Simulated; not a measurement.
Stepwise reaction of `[NH2][SnH3]` with methanol, as a gas-phase model of exchange steps in deposition or etching. ΔE in kJ/mol.

Isolated molecules relaxed with PBE0-D4/def2-TZVP; ΔE leaves out vibrations. CCSD(T)/CBS is the MP2 limit (def2-TZVPP, def2-QZVPP) plus CCSD(T) − MP2 in def2-TZVPP, frozen cores. This one scheme is used for every species. Functionals use def2-TZVPP. B3LYP here is the variant with VWN-RPA as its local correlation; programs differ in this. Elements past krypton have def2 core potentials. For Sn outer-core shells are correlated without core-valence functions, which leaves a few kJ/mol of doubt a bond. One conformer a species, not always the lowest.

```csv
step,reaction,PBE-D4,B3LYP-D4,ωB97M-V,CCSD(T)/CBS
1,`[NH2][SnH3]` + CH₃OH → `C[O][SnH2][NH2]` + H₂,-7.0,-8.7,-4.7,-14.0
2,`C[O][SnH2][NH2]` + CH₃OH → `C[O][SnH]([NH2])[O]C` + H₂,-7.1,-9.2,-5.0,-14.2
```

(1) By hand: ΔE of the 2 steps together at CCSD(T)/CBS.

Answers

(1) (-14.0) + (-14.2) = -28.2 kJ/mol, or -14.1 kJ/mol a step.

In ΔE the steps differ by no more than 0.2 kJ/mol. All are downhill at CCSD(T)/CBS. PBE-D4 differs from CCSD(T)/CBS by 7.0 to 7.1 kJ/mol a step. Isolated molecules leave out the surface, adducts and barriers. Largest T1 diagnostic: 0.013.

Wall times of runs on species here (2 to 15 atoms): PBE-D4/def2-TZVPP single point (5 runs), 0.1 to 8.5 s each on 2 to 4 threads, plus one NVIDIA H100 GPU for one of the runs; CCSD(T)/def2-QZVPP single point (2 runs), 0.15 to 87 s each on 2 threads. They ran on AMD EPYC 7R13 or Arm Neoverse V2 (where recorded). Some hosts and some GPUs were shared, and the program was a development build.
